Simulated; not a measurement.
Reaction (substitution at a C–C bond): `CC1N[SiH2]1` + H₂S → `SC1N[SiH2]1` + CH₄

Calculated with an electronic-structure code (gas phase, PBE0-D4/def2-TZVP geometries, no zero-point term in ΔE). CCSD(T)/CBS is the MP2 limit (def2-TZVPP, def2-QZVPP) plus CCSD(T) − MP2 in def2-TZVPP, frozen cores. This one scheme is used for every species. DFT in def2-TZVPP. B3LYP here is the variant with VWN-RPA as its local correlation; programs differ in this. HSE06 is defined as in plane-wave codes. One conformer a species, not always the lowest.

`CC1N[SiH2]1`:

Cartesian coordinates in Å:
```
C -1.262 -0.801 0.279
C 0.069 -0.391 -0.288
N 0.133 0.999 -0.834
Si 1.263 0.790 0.454
H -1.665 -0.025 0.933
H -1.991 -0.971 -0.521
H -1.170 -1.723 0.858
H 0.525 -1.153 -0.924
H 0.386 1.086 -1.808
H 2.706 0.620 0.165
H 1.007 1.569 1.685
```

H₂S:

```xyz
3

S    -0.109   -0.591    0.151
H     0.800    0.018   -0.625
H    -0.691    0.573    0.474
```

`SC1N[SiH2]1`:

Z-matrix (Å, degrees):
```
C
N 1 1.485
Si 1 1.838 2 61.4
S 1 1.782 2 119.8 3 -105.7
H 1 1.086 2 113.6 3 115.9
H 2 1.010 1 115.6 3 119.8
H 3 1.478 1 117.1 2 -109.2
H 3 1.477 1 123.8 2 97.7
H 4 1.348 1 97.5 2 -75.7
```

CH₄:

```xyz
5

C     0.000    0.000    0.000
H    -0.728    0.774    0.240
H    -0.264   -0.920    0.521
H     0.992    0.324    0.315
H     0.000   -0.178   -1.075
```

```
             level  ΔE (kcal/mol)  difference from CCSD(T)/CBS
         r2SCAN-D4           -2.2                         -1.0
           PBE0-D4           -1.7                         -0.5
          B3LYP-D4           -1.9                         -0.7
        r2SCANh-D4           -2.0                         -0.8
          HSE06-D4           -1.8                         -0.6
          BHLYP-D4           -1.3                         -0.1
               PBE           -2.2                         -1.0
              PBE0           -1.5                         -0.3
             B3LYP           -1.3                         -0.1
             BHLYP           -0.5                          0.7
         CAM-B3LYP           -0.7                          0.5
     CCSD/def2-SVP            1.8                          3.0
  CCSD(T)/def2-SVP            1.4                          2.6
    MP2/def2-TZVPP           -1.6                         -0.4
   CCSD/def2-TZVPP            0.1                          1.3
SCS-MP2/def2-QZVPP           -1.4                         -0.2
       CCSD(T)/CBS           -1.2                            0
```

Largest T1 diagnostic among the species: 0.013.

From PBE to PBE0 (25 % exact exchange), in def2-TZVPP and without D4, ΔE moves by +0.8 kcal/mol. In def2-TZVPP, CCSD(T) changes the Hartree–Fock value by −1.0 kcal/mol (the triples alone add −0.6 kcal/mol) and MP2 changes it by −2.1 kcal/mol.

CCSD(T)/CBS has its own doubt, a few kJ/mol and more with outer-core shells, so smaller differences from it don't rank the levels.

Wall times of runs on species here (3 to 11 atoms): CCSD(T)/def2-SVP single point (4 runs), 0.15 to 4.5 s each; B3LYP-D4/def2-TZVPP single point (4 runs), 0.25 to 6.5 s each; r2SCANh-D4/def2-TZVPP single point (4 runs), 0.4 to 8 s each; CCSD(T)/def2-QZVPP single point (2 runs), 4.8 to 8 s each; MP2/def2-QZVPP single point (2 runs), 25 to 32 s each; PBE0-D4/def2-TZVP vibrational analysis (4 runs), 1.7 s to 3.3 min each. They ran on 2 threads of Arm Neoverse V1 (where recorded). Some hosts were shared, so the times are rough. The program was a development build.
